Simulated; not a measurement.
C12H42O20Sn12³⁺ (started as a model of: [(RSn)12O14(OH)6]2+, R = Me). Total charge 3; doublet. Geometry PBE-D4/def2-SVP, that of the charge +2 singlet.

```xyz
86

Sn   -0.902   -2.881    1.761
Sn    2.034   -1.317    2.529
Sn    1.728   -3.013   -0.409
Sn    1.731    1.981    1.962
Sn    1.222   -0.834   -2.914
Sn   -3.128   -0.610    0.683
Sn   -1.714   -1.963   -1.959
Sn   -1.205    0.843    2.919
Sn    3.152    0.612   -0.675
Sn    0.926    2.889   -1.748
Sn   -2.012    1.333   -2.528
Sn   -1.699    3.028    0.417
O     0.685   -1.727    0.931
O    -2.111   -2.380    0.047
O    -1.873   -1.053    2.359
O     0.825    0.384    3.073
O     2.875    0.279    1.366
O     0.299   -2.507   -1.947
O     2.591   -1.281   -1.341
O    -0.287    2.504    1.948
O     2.130    2.379   -0.047
O    -0.807   -0.371   -3.066
O     1.894    1.061   -2.355
O    -2.867   -0.265   -1.359
O    -2.586    1.291    1.345
O    -0.667    1.735   -0.926
O     0.578   -2.719    3.340
O     0.299   -4.287    0.622
O     3.105   -2.733    1.258
O    -0.558    2.729   -3.334
O    -0.169    4.292   -0.483
O    -2.983    2.861   -1.329
C    -2.216   -4.296    2.705
C     3.401   -1.326    4.188
C     2.808   -4.557   -1.443
C     2.847    3.285    3.236
C     2.015   -1.379   -4.825
C    -5.183   -1.011    1.122
C    -2.840   -3.254   -3.239
C    -2.003    1.387    4.827
C     5.209    1.000   -1.110
C     2.223    4.309   -2.708
C    -3.388    1.322   -4.179
C    -2.798    4.562    1.446
H     0.381   -2.822    4.290
H    -0.022   -5.146    0.291
H     3.566   -3.499    1.651
H    -0.363    2.831   -4.285
H    -0.399    5.180   -0.819
H    -3.941    3.044   -1.336
H    -1.614   -5.110    3.148
H    -2.789   -3.768    3.490
H    -2.905   -4.698    1.939
H     4.384   -0.973    3.826
H     3.009   -0.642    4.963
H     3.485   -2.352    4.591
H     2.196   -4.894   -2.300
H     3.763   -4.128   -1.797
H     2.999   -5.401   -0.755
H     3.922    3.159    3.013
H     2.530    4.325    3.034
H     2.635    3.013    4.286
H     1.174   -1.516   -5.529
H     2.681   -0.568   -5.171
H     2.583   -2.321   -4.713
H    -5.453   -0.495    2.061
H    -5.800   -0.638    0.284
H    -5.308   -2.104    1.231
H    -3.913   -3.141   -2.999
H    -2.645   -2.960   -4.287
H    -2.514   -4.297   -3.067
H    -1.166    1.498    5.540
H    -2.547    2.343    4.720
H    -2.691    0.588    5.161
H     5.446    0.585   -2.106
H     5.367    2.094   -1.096
H     5.825    0.513   -0.332
H     1.616    5.095   -3.195
H     2.877    4.752   -1.936
H     2.827    3.772   -3.462
H    -4.365    0.948   -3.820
H    -3.489    2.350   -4.572
H    -2.989    0.648   -4.959
H    -2.144    4.983    2.231
H    -3.094    5.351    0.730
H    -3.695    4.101    1.898
```

In the def2 sets Sn takes a core potential; there is no spin–orbit coupling. Single mean-field runs in def2-SVP are fitted with def2-universal-jkfit. At PBE-D4/def2-SVP an occupied level lies above an empty one. At PBE-D4/def2-SVP the gap within one spin of the charge 3 doublet nearly closes, so an electron or hole may be smeared out by delocalisation error.

Question: Estimate the α-spin orbital energies around the gap (eV) with PBE-D4/def2-SVP, PBE0-D4/def2-SVP, ωB97M-V/def2-SVP.

Answer: 
```json
{"orbital": "HOMO−5", "PBE-D4/def2-SVP": "-14.04", "PBE0-D4/def2-SVP": "-15.48", "ωB97M-V/def2-SVP": "-17.56"}
{"orbital": "HOMO−4", "PBE-D4/def2-SVP": "-14.01", "PBE0-D4/def2-SVP": "-15.46", "ωB97M-V/def2-SVP": "-17.50"}
{"orbital": "HOMO−3", "PBE-D4/def2-SVP": "-13.94", "PBE0-D4/def2-SVP": "-15.33", "ωB97M-V/def2-SVP": "-17.44"}
{"orbital": "HOMO−2", "PBE-D4/def2-SVP": "-13.89", "PBE0-D4/def2-SVP": "-15.32", "ωB97M-V/def2-SVP": "-17.31"}
{"orbital": "HOMO−1", "PBE-D4/def2-SVP": "-13.84", "PBE0-D4/def2-SVP": "-15.14", "ωB97M-V/def2-SVP": "-16.76"}
{"orbital": "HOMO", "PBE-D4/def2-SVP": "-13.69", "PBE0-D4/def2-SVP": "-14.97", "ωB97M-V/def2-SVP": "-16.69"}
{"orbital": "LUMO", "PBE-D4/def2-SVP": "-10.12", "PBE0-D4/def2-SVP": "-9.36", "ωB97M-V/def2-SVP": "-7.83"}
{"orbital": "LUMO+1", "PBE-D4/def2-SVP": "-9.39", "PBE0-D4/def2-SVP": "-8.51", "ωB97M-V/def2-SVP": "-6.80"}
{"orbital": "LUMO+2", "PBE-D4/def2-SVP": "-9.32", "PBE0-D4/def2-SVP": "-8.42", "ωB97M-V/def2-SVP": "-6.54"}
{"orbital": "LUMO+3", "PBE-D4/def2-SVP": "-9.24", "PBE0-D4/def2-SVP": "-8.33", "ωB97M-V/def2-SVP": "-6.50"}
{"orbital": "LUMO+4", "PBE-D4/def2-SVP": "-8.76", "PBE0-D4/def2-SVP": "-7.80", "ωB97M-V/def2-SVP": "-5.84"}
{"orbital": "LUMO+5", "PBE-D4/def2-SVP": "-8.47", "PBE0-D4/def2-SVP": "-7.46", "ωB97M-V/def2-SVP": "-5.66"}
{"orbital": "β HOMO", "PBE-D4/def2-SVP": "-13.64", "PBE0-D4/def2-SVP": "-14.81", "ωB97M-V/def2-SVP": "-16.66"}
{"orbital": "β LUMO", "PBE-D4/def2-SVP": "-13.78", "PBE0-D4/def2-SVP": "-14.22", "ωB97M-V/def2-SVP": "-13.74"}
```

Wall times with 86 atoms in the input: PBE-D4/def2-SVP single point, 19 s; PBE0-D4/def2-SVP single point, 55 s; wB97M-V/def2-SVP single point, 69 s. They ran on one NVIDIA H100 GPU, with 11 threads of AMD EPYC 7R13. Launch command: `dft run in.yaml --threads 11 --pin off --events-out ev --progress --plain --max-ram 166912MiB --backend cuda --devices 0, --max-vram 75GiB`. The times give a sense of scale, and aren't a controlled comparison. The hosts were shared with other jobs. The program was a development build.
